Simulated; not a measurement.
All-electron atom: Tb in [Kr] 4d10 4f9 5s1.75 5p6 6s2 5d0.25 (fractional occupations, a model configuration).

All-electron calculation, Dirac Kohn-Sham, LDA (Slater exchange, Perdew-Wang correlation), spin-unpolarised, spherical densities, point nucleus; open shells fill j = l - 1/2 first. Program: a radial shooting solver on a logarithmic mesh with Libxc functionals.

Energy parts (hartree):
total: -11710.7680
kinetic: 12806.3725
electron-nucleus: -28836.7788
Hartree: 4569.0245
exchange-correlation: -249.3862

Orbitals (lengths in bohr, moments of r in powers of bohr; r(max) is where P^2 peaks):
orbital,occ.,eigenvalue (hartree),<r^2>,r(max),small-component weight
1s1/2,2,-1902.086,0.0006323,0.01365,5.87e-02
2s1/2,2,-315.2018,0.009840,0.07772,1.30e-02
2p1/2,2,-299.6381,0.007129,0.05860,1.31e-02
2p3/2,4,-272.2320,0.008359,0.06453,1.21e-02
3s1/2,2,-69.90414,0.06552,0.2202,4.13e-03
3p1/2,2,-63.12476,0.06089,0.2074,4.08e-03
3p3/2,4,-57.46957,0.06792,0.2199,3.80e-03
3d3/2,4,-45.75330,0.05399,0.1742,3.69e-03
3d5/2,6,-44.51827,0.05595,0.1778,3.61e-03
4s1/2,2,-13.84803,0.3317,0.5052,1.32e-03
4p1/2,2,-11.19349,0.3484,0.5088,1.24e-03
4p3/2,4,-9.92851,0.3876,0.5357,1.14e-03
4d3/2,4,-5.55086,0.4440,0.5420,9.71e-04
4d5/2,6,-5.32250,0.4596,0.5508,9.44e-04
4f5/2,6,-0.16463,1.098,0.5523,5.38e-04
4f7/2,3,-0.13566,1.163,0.5577,5.25e-04
5s1/2,1.75,-1.77767,1.976,1.180,2.74e-04
5p1/2,2,-1.05959,2.550,1.289,2.14e-04
5p3/2,4,-0.89535,2.929,1.372,1.87e-04
5d3/2,0.25,-0.06969,12.20,2.049,5.42e-05
5d5/2,0,-0.06177,13.37,2.120,4.97e-05
6s1/2,2,-0.14688,18.66,3.410,2.83e-05

The highest occupied level is 5d3/2 at -1.896 eV. The density falls to 0.001 e/bohr^3 at r = 5.18 bohr.

Cost: the calculation behind this needed 0.26 s (wall time) on one thread (processor not recorded).
